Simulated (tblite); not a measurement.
C₇H₁₂F₂.
Structure used (GFN2-xTB), in Å, numbered top down from 1:
```
atom  x, y, z in Å
C1    -2.010   -0.054   -0.518
C2    -1.004   -0.110    0.624
F3    -1.749   -0.241    1.802
C4    -0.080   -1.329    0.548
C5     0.973   -1.183   -0.546
C6     1.789    0.090   -0.346
C7     0.864    1.300   -0.330
F8     1.609    2.444   -0.099
C9    -0.189    1.177    0.765
H10   -2.664    0.805   -0.392
H11   -1.504    0.023   -1.475
H12   -2.621   -0.954   -0.511
H13   -0.681   -2.224    0.382
H14    0.413   -1.435    1.517
H15    0.493   -1.159   -1.527
H16    1.636   -2.049   -0.526
H17    2.323    0.049    0.606
H18    2.528    0.203   -1.142
H19    0.399    1.453   -1.313
H20    0.317    1.165    1.733
H21   -0.852    2.044    0.747
```

Calculated harmonic vibrations of the isolated species, GFN2-xTB (tblite), most abundant isotopes, no scaling. Errors from tens to a few hundred cm⁻¹ against measured bands are possible. One conformer, not necessarily the lowest.

Harmonic wavenumbers (cm⁻¹): 125.3, 133.7, 172.9, 264.2, 275.0, 307.2, 326.3, 400.6, 423.1, 428.7, 461.6, 493.0, 552.9, 773.8, 850.2, 882.9, 902.5, 921.3, 949.8, 962.5, 1000.7, 1014.1, 1036.1, 1074.9, 1101.3, 1118.3, 1139.7, 1172.9, 1200.2, 1227.5, 1256.8, 1272.0, 1285.3, 1295.0, 1324.2, 1340.5, 1345.0, 1348.3, 1400.2, 1473.9, 1477.4, 1478.7, 1486.0, 1498.6, 1499.2, 2905.2, 2974.5, 2982.2, 2984.2, 2990.1, 2995.7, 2997.1, 2998.1, 3001.8, 3040.5, 3046.6, 3065.7.

A = 2356, B = 1259, C = 1027 MHz; mass 134.091 u (most abundant isotopes); point group C1, symmetry number 1.

Problem. Zero-point energy?

Solution. ½Σν̃ = 39228 cm⁻¹ = 469.27 kJ/mol.

Problem. What is S at 500 K and 1 bar for an ideal gas of classical rigid rotors and harmonic oscillators?

Solution. Translation 180.69, rotation 127.98, vibration 171.57: S = 480.2 J/(mol K).

Problem. And Cp and H(500 K) − H(0)?

Solution. Cp = 244.65 J/(mol K), of which vibrations give 211.40 (their classical limit is 57 R = 473.9); H(500 K) − H(0) = 66.18 kJ/mol without the zero-point energy, 49.55 from vibrations.

Problem. Blend soft modes into free rotors: weight 1/[1 + (100 cm⁻¹/ν̃)⁴] for the oscillator and the rest for a rotor with moment μB/(μ + B), μ = h/(8π²ν), B = 10⁻⁴⁴ kg m². What vibrational entropy results?

Solution. 169.45 J/(mol K) in place of 171.57, which changes −T·S at 500 K by +1.06 kJ/mol.

Problem. What must be added to the electronic energy to get the Gibbs energy at 500 K and 1 bar?

Solution. ZPE + [H(500 K) − H(0)] − T·S = 469.27 + 66.18 − 240.12 = 295.33 kJ/mol.

Problem. How do the functions run with temperature in this model?

Solution. 
```json
{"T (K)": "150", "S (J/(mol K))": "299.6", "Cp (J/(mol K))": "86.1", "H − H(0) (kJ/mol)": "8.09", "G − H(0) (kJ/mol)": "-36.84", "ln q(vib)": "1.23"}
{"T (K)": "250", "S (J/(mol K))": "353.7", "Cp (J/(mol K))": "130.1", "H − H(0) (kJ/mol)": "18.88", "G − H(0) (kJ/mol)": "-69.55", "ln q(vib)": "3.11"}
{"T (K)": "298.15", "S (J/(mol K))": "378.6", "Cp (J/(mol K))": "153.1", "H − H(0) (kJ/mol)": "25.69", "G − H(0) (kJ/mol)": "-87.19", "ln q(vib)": "4.11"}
{"T (K)": "400", "S (J/(mol K))": "430.5", "Cp (J/(mol K))": "201.9", "H − H(0) (kJ/mol)": "43.79", "G − H(0) (kJ/mol)": "-128.39", "ln q(vib)": "6.37"}
{"T (K)": "600", "S (J/(mol K))": "528.1", "Cp (J/(mol K))": "280.4", "H − H(0) (kJ/mol)": "92.49", "G − H(0) (kJ/mol)": "-224.38", "ln q(vib)": "11.12"}
{"T (K)": "900", "S (J/(mol K))": "657.3", "Cp (J/(mol K))": "355.5", "H − H(0) (kJ/mol)": "188.85", "G − H(0) (kJ/mol)": "-402.74", "ln q(vib)": "18.34"}
```

q(vib) and H(0) count from the zero-point level.

Hindered rotation and anharmonicity are outside this model. Other conformers, if any are populated, would add a mixing term that is left out. The structure is chiral; the term R ln 2 for an equal mix with its mirror image is left out.

The GFN2-xTB harmonic vibrations run behind this (21 atoms in its input) took 0.77 s (wall time) on one thread of Arm Neoverse V1. The host was shared, so the time is rough.
